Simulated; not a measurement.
Results of a calculation; reference values are marked as such.
All-electron atom: Ac+ in [Rn] 5f2 (not the ground configuration). Level of theory: scalar-relativistic Kohn-Sham, LDA (Slater exchange, Perdew-Wang correlation), spin-unpolarised, spherical densities, point nucleus (a radial shooting solver on a logarithmic mesh with Libxc functionals).

Normalised radial functions P(r) = r R(r), r in bohr:

r	5d	5f
0.001721	0.0001	0.0000
0.002782	0.0003	0.0000
0.004496	0.0011	0.0000
0.007266	0.0039	0.0000
0.01165	0.0130	0.0001
0.01882	0.0414	0.0006
0.03042	0.1176	0.0029
0.04916	0.2728	0.0130
0.07945	0.4391	0.0486
0.1274	0.2995	0.1346
0.2059	-0.3524	0.2471
0.3327	-0.5763	0.2134
0.5376	0.4650	-0.1041
0.8619	1.1811	-0.4787
1.393	0.6456	-0.6009
2.251	0.1127	-0.4963
3.638	0.0048	-0.3459
5.832	0.0000	-0.2176
9.426	0.0000	-0.0944

5d: eigenvalue -80.787 eV, 2 radial nodes at r = 0.163, 0.452 bohr, <r> = 0.965 bohr, 90 % of the charge inside 1.41 bohr. 5f: eigenvalue -2.785 eV, 1 radial node at r = 0.475 bohr, <r> = 2.95 bohr, 90 % of the charge inside 5.86 bohr.

The calculation behind this took 0.24 s on one thread (processor not recorded).
